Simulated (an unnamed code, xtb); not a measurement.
One start relaxed at several levels (xtb for GFN2-xTB, else the unnamed code in def2-TZVP; the unnamed code runs restricted): CH8OSi2 (intended: SMILES OC[SiH2][SiH3]), all coordinates scaled by 1.20.

```xyz
12

O     -0.0897    -1.9335     2.4381
C     -0.3168    -0.4822     1.6230
Si     0.4784    -0.6395    -0.4713
Si     0.1358     1.7025    -1.7262
H     -0.9294    -2.6802     2.0420
H     -1.6105    -0.1533     1.5916
H      0.3485     0.4804     2.2579
H     -0.3941    -1.9042    -1.3386
H      2.1974    -1.0340    -0.4206
H      1.0057     2.9651    -0.8531
H      0.7588     1.5838    -3.3727
H     -1.5840     2.0948    -1.7703
```
Charge 0, spin multiplicity 1.

Bonds are judged by distance (1.2 times the sum of covalent radii, 1.32 for bridging hydrogen, 1.5 where pieces are held stiffly; atoms across a flat four-ring of two O, N, S or halogen bridges, and doubly bridged s-block atoms, are not joined).

| level | first stationary point | lowering from it (kcal/mol) | final structure | point group | C–O bonds (Å) | C–Si bonds (Å) | Si–Si bonds (Å) | lowest mode (cm⁻¹) | rough cost (core-s, shared machine) |
|---|---|---|---|---|---|---|---|---|---|
| GFN2-xTB | very flat minimum (lowest mode 16 cm⁻¹; its symmetry is not resolved) | 0.0 | same bonds | C1 | 1.420 | 1.916 | 2.308 | 16 | - |
| PBE | minimum | 0.0 | same bonds | C1 | 1.437 | 1.913 | 2.354 | 76 | 500 |
| PBE0 | minimum | 0.0 | same bonds | C1 | 1.420 | (withheld) | (withheld) | 78 | 800 |

Problem. Estimate the withheld PBE0 entries.

Solution. 
- PBE0, C–Si bonds (Å): 1.900
- PBE0, Si–Si bonds (Å): 2.345

GFN2-xTB: Another start of this set ends 9.69 kcal/mol lower at this level (CH4OSi + H4Si, closest contact C···H 3.39 Å; Cs).
